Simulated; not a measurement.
Results of a calculation; reference values are marked as such.
All-electron atom: Pr4+ in [Xe] 4f1 (the NIST ground configuration).

Level of theory: Dirac Kohn-Sham, PBE, spin-unpolarised, spherical densities, point nucleus; open shells fill j = l - 1/2 first (a radial shooting solver on a logarithmic mesh with Libxc functionals).

Energy parts (eV):
part                      energy
total                 -251427.72
kinetic                270482.07
electron-nucleus      -610802.48
Hartree                 94740.95
exchange-correlation    -5848.26

Orbitals (lengths in bohr, moments of r in powers of bohr; r(90%) holds 90 % of the orbital's charge):
| orbital | occ. | eigenvalue (eV) | <r^4> | r(90%) | <r^2> | <1/r> | small-component weight |
|---|---|---|---|---|---|---|---|
| 1s1/2 | 2 | -41829.67 | 1.645e-06 | 0.0435 | 0.0007895 | 64.70 | 4.78e-02 |
| 2s1/2 | 2 | -6769.670 | 0.0002691 | 0.159 | 0.01247 | 15.28 | 1.04e-02 |
| 2p1/2 | 2 | -6400.176 | 0.0001689 | 0.142 | 0.009133 | 15.26 | 1.04e-02 |
| 2p3/2 | 4 | -5918.039 | 0.0002123 | 0.150 | 0.01039 | 13.77 | 9.80e-03 |
| 3s1/2 | 2 | -1502.732 | 0.01087 | 0.400 | 0.08467 | 5.526 | 3.21e-03 |
| 3p1/2 | 2 | -1345.718 | 0.01007 | 0.393 | 0.07964 | 5.438 | 3.15e-03 |
| 3p3/2 | 4 | -1250.230 | 0.01197 | 0.410 | 0.08708 | 5.066 | 2.97e-03 |
| 3d3/2 | 4 | -976.4004 | 0.009075 | 0.384 | 0.07098 | 4.932 | 2.85e-03 |
| 3d5/2 | 6 | -955.8372 | 0.009575 | 0.389 | 0.07309 | 4.838 | 2.80e-03 |
| 4s1/2 | 2 | -339.7911 | 0.2722 | 0.889 | 0.4332 | 2.302 | 1.00e-03 |
| 4p1/2 | 2 | -280.8472 | 0.3160 | 0.925 | 0.4604 | 2.200 | 9.36e-04 |
| 4p3/2 | 4 | -259.9783 | 0.3727 | 0.964 | 0.5001 | 2.078 | 8.77e-04 |
| 4d3/2 | 4 | -162.9946 | 0.5529 | 1.07 | 0.5857 | 1.866 | 7.33e-04 |
| 4d5/2 | 6 | -159.2760 | 0.5824 | 1.08 | 0.6011 | 1.836 | 7.17e-04 |
| 5s1/2 | 2 | -80.8848 | 7.456 | 2.03 | 2.282 | 0.9344 | 2.41e-04 |
| 5p1/2 | 2 | -63.7317 | 11.05 | 2.25 | 2.750 | 0.8440 | 2.02e-04 |
| 5p3/2 | 4 | -60.2395 | 12.97 | 2.34 | 2.982 | 0.8038 | 1.88e-04 |
| 4f5/2 | 1 | -48.7451 | 2.556 | 1.54 | 1.074 | 1.367 | 4.21e-04 |
| 4f7/2 | 0 | -48.2936 | 2.632 | 1.55 | 1.090 | 1.357 | 4.16e-04 |
| 5d3/2 | 0 | -36.0703 | 36.01 | 3.04 | 4.865 | 0.6218 | 1.19e-04 |
| 5d5/2 | 0 | -35.6304 | 37.60 | 3.07 | 4.975 | 0.6140 | 1.16e-04 |
| 6s1/2 | 0 | -29.8693 | 144.4 | 4.25 | 10.26 | 0.4277 | 6.82e-05 |
| 6p1/2 | 0 | -24.7697 | 223.7 | 4.75 | 12.74 | 0.3843 | 5.76e-05 |
| 6p3/2 | 0 | -23.9358 | 251.6 | 4.89 | 13.52 | 0.3721 | 5.51e-05 |

The highest occupied level is 4f5/2 at -48.745 eV. For comparison, the ionisation energy in NIST's Atomic Spectra Database is 57.53 eV (semi-empirical). In exact Kohn-Sham theory the highest level is minus the ionisation energy, but local and semilocal functionals leave it too shallow, through self-interaction and a potential that decays too fast; potentials with the right tail come closer. Summed over all electrons, <r^2> = 34.29 bohr^2, which gives a Langevin (diamagnetic) susceptibility term of -27.2 x 10^-6 cm^3/mol. The density falls to 0.001 e/bohr^3 at r = 3.27 bohr.

Beside tabulated values, note that spin-unpolarised runs miss the spin-polarisation part of the exchange energy of open shells.

The calculation behind this needed 0.18 s of wall time on one thread (processor not recorded).
